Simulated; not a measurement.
Results of a calculation; reference values are marked as such.
Species: U. Configuration: [Rn] 5f3 6d1 7s2. Level of theory: Dirac Kohn-Sham, PBEsol, spin-unpolarised, spherical densities, point nucleus; open shells fill j = l - 1/2 first (a radial shooting solver on a logarithmic mesh with Libxc functionals).

Radial electron density D(r) = 4 pi r^2 rho(r):

r (bohr),D(r) (e/bohr)
0.003176,86.13
0.003727,98.61
0.004373,111.0
0.005132,122.5
0.006023,132.2
0.007068,139.1
0.008294,142.5
0.009733,142.1
0.01142,138.2
0.0134,132.3
0.01573,126.9
0.01846,125.0
0.02166,129.2
0.02542,140.2
0.02983,155.8
0.03501,170.6
0.04108,178.0
0.04821,173.9
0.05657,160.6
0.06639,147.1
0.07791,144.3
0.09216,155.9
0.1082,170.2
0.1269,170.2
0.1489,149.2
0.1748,120.5
0.2051,106.3
0.2407,113.3
0.2825,124.0
0.3315,116.8
0.389,89.96
0.4565,61.21
0.5357,45.04
0.6286,39.84
0.7377,35.89
0.8657,28.67
1.016,20.66
1.192,14.91
1.399,11.44
1.642,8.768
1.927,6.181
2.261,3.948
2.653,2.427
3.114,1.575
3.654,1.099
4.288,0.7558
5.032,0.4612
5.905,0.2332
6.929,0.09512
8.132,0.03095
9.543,0.007790
11.2,0.001461
13.14,0.0001990

D(r) has 4 maxima, at r = 0.00877, 0.0421, 0.117, 0.292 bohr, and minima at 0.0180, 0.0743, 0.208 bohr, inside which lie 2.07, 10.90, 30.14 electrons.

Cost: the run behind this took 0.31 s of wall time on one thread of Arm Neoverse N1. The host was shared, so the time is rough.
